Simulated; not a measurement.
`C=C[SiH2]CN` + `[OH][SbH2]` → `NC[O][SbH2]` + `C=C[SiH3]`  (substitution at a C–Si bond)

Calculated with an electronic-structure code (gas phase, PBE0-D4/def2-TZVP geometries, no zero-point term in ΔE). CBS: MP2 limit from def2 TZ/QZ plus the TZ coupled-cluster correction, frozen cores. DFT in def2-TZVPP. def2 core potentials past Kr. For Sb outer-core shells are correlated without core-valence functions, which leaves a few kJ/mol of doubt a bond. Each species was taken in one conformer, which may not be the lowest.

| level | ΔE (eV) |
| --- | --- |
| ωB97M-V | 0.30 |
| CCSD(T)/def2-TZVPP | 0.28 |

Problem. What does CCSD(T)/CBS give? (Best estimate.)

Solution. The program gave: +0.32 eV. The listed levels differ from it by -0.02, -0.04 eV.

Largest T1 diagnostic among the species: 0.014.

In def2-TZVPP, CCSD(T) changes the Hartree–Fock value by +0.07 eV (the triples alone add −0.00 eV) and MP2 changes it by +0.10 eV. At CCSD(T), def2-SVP lies −0.29 eV from the extrapolated value and def2-TZVPP −0.04 eV. Leaving LDA and LC-ωPBE aside and taking each functional with its dispersion term where it has one, the values, not all of them listed here, spread over 0.05 eV, from BHLYP-D4 to HSE06-D4. LDA lies −0.10 eV from PBE without D4.

CCSD(T)/CBS has its own doubt, a few kJ/mol and more with outer-core shells, so smaller differences from it don't rank the levels.

Wall times of runs on species here (5 to 14 atoms): BHLYP-D4/def2-TZVPP single point (4 runs), 1.2 to 6 s each; PBE0-D4/def2-TZVPP single point (4 runs), 1.1 to 5.5 s each; wB97M-V/def2-TZVPP single point (4 runs), 4.7 to 17 s each; CCSD(T)/def2-TZVPP single point (4 runs), 12 s to 6.9 min each. They ran on 2 to 4 threads of Arm Neoverse V1 (where recorded). Some hosts were shared with other jobs. The program was a development build.
